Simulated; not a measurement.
Total energies of TiMe3 (C₃H₉Ti) from the program at PBE0-D4/def2-TZVP, gas phase (1 Eh = 27.2114 eV = 2625.5 kJ/mol). The reference geometry is relaxed at PBE-D4/def2-SVP.

```json
{"state": "charge 0 doublet", "geometry": "reference", "energy (Eh)": "-968.83545"}
{"state": "charge 1 singlet", "geometry": "reference", "energy (Eh)": "-968.57264"}
{"state": "charge 1 singlet", "geometry": "relaxed at PBE-D4/def2-SVP", "energy (Eh)": "-968.58028"}
{"state": "free Ti atom (triplet)", "geometry": "–", "energy (Eh)": "-849.14317"}
{"state": "free C atom (triplet)", "geometry": "–", "energy (Eh)": "-37.80537"}
{"state": "free H atom (doublet)", "geometry": "–", "energy (Eh)": "-0.50104"}
```

(1) Work out the vertical ionisation energy to the singlet.

(2) How much does the charge 1 singlet relax, and what is the adiabatic ionisation energy?

(3) What is the binding energy per atom against free atoms?

(1) E(charge 1 singlet) − E(charge 0 doublet) = -968.57264 − (-968.83545) = 0.26281 Eh = 7.15 eV. For comparison, −ε of the highest occupied level of the spin that leaves is 5.56 eV at this level, 1.59 eV less.

(2) Relaxation: -968.57264 − (-968.58028) = 0.00764 Eh = 0.21 eV. Adiabatic ionisation energy: 0.25517 Eh = 6.94 eV, without zero-point energy. 

(3) Atoms: 1 × (-849.14317) + 3 × (-37.80537) + 9 × (-0.50104) = -967.06864 Eh. Binding: -967.06864 − (-968.83545) = 1.76681 Eh = 48.08 eV, or 3.70 eV for each of 13 atoms (no zero-point energy, no counterpoise term).

Cost: 3 timed runs behind this (PBE0-D4/def2-TZVP single point; inputs of 13 atoms) took 2.6 to 8 s of wall time each, on 4 threads of Arm Neoverse V1. Launch command: `dft run in.yaml --threads 4 --pin off --events-out ev --progress --plain --max-ram 4787MiB`. The hosts were shared, and the program was a development build.
